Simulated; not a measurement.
Values are calculated unless marked as measured or tabulated.
Fr3+, 84 electrons, occupied as [Hg] 6p4.

Level of theory: Dirac Kohn-Sham, PBE, spin-unpolarised, spherical densities, point nucleus; open shells fill j = l - 1/2 first (a radial shooting solver on a logarithmic mesh with Libxc functionals).

Energy parts (hartree):
total: -24326.7382
kinetic: 29029.0286
electron-nucleus: -62059.2914
Hartree: 9135.6878
exchange-correlation: -432.1632

Orbitals (lengths in bohr, moments of r in powers of bohr; r(max) is where P^2 peaks):
| orbital | occ. | eigenvalue (hartree) | r(max) |
|---|---|---|---|
| 1s1/2 | 2 | -3720.474 | 0.008939 |
| 2s1/2 | 2 | -680.7280 | 0.05273 |
| 2p1/2 | 2 | -655.0660 | 0.03815 |
| 2p3/2 | 4 | -548.1161 | 0.04646 |
| 3s1/2 | 2 | -168.6389 | 0.1485 |
| 3p1/2 | 2 | -157.0331 | 0.1380 |
| 3p3/2 | 4 | -132.7638 | 0.1546 |
| 3d3/2 | 4 | -114.0778 | 0.1195 |
| 3d5/2 | 6 | -109.0231 | 0.1239 |
| 4s1/2 | 2 | -41.55772 | 0.3321 |
| 4p1/2 | 2 | -36.42908 | 0.3287 |
| 4p3/2 | 4 | -30.28948 | 0.3617 |
| 4d3/2 | 4 | -22.03333 | 0.3509 |
| 4d5/2 | 6 | -20.89156 | 0.3606 |
| 4f5/2 | 6 | -10.09964 | 0.3122 |
| 4f7/2 | 8 | -9.81961 | 0.3165 |
| 5s1/2 | 2 | -9.11996 | 0.7048 |
| 5p1/2 | 2 | -7.23910 | 0.7312 |
| 5p3/2 | 4 | -5.92284 | 0.8043 |
| 5d3/2 | 4 | -3.21323 | 0.8928 |
| 5d5/2 | 6 | -3.02969 | 0.9186 |
| 6s1/2 | 2 | -1.98669 | 1.564 |
| 6p1/2 | 2 | -1.48805 | 1.735 |
| 6p3/2 | 2 | -1.28710 | 1.927 |

The highest occupied level is 6p3/2 at -35.024 eV. The density falls to 0.001 e/bohr^3 at r = 3.74 bohr. For comparison, the ionisation energy in NIST's Atomic Spectra Database is 39 eV (theoretical). In exact Kohn-Sham theory the highest level is minus the ionisation energy, but local and semilocal functionals leave it too shallow, through self-interaction and a potential that decays too fast; potentials with the right tail come closer.

Beside tabulated values, note that spin-unpolarised runs miss the spin-polarisation part of the exchange energy of open shells.

Time and hardware: the calculation behind this needed 0.26 s of wall time on one thread of Arm Neoverse N1. The host was shared with other jobs, which can slow a run.
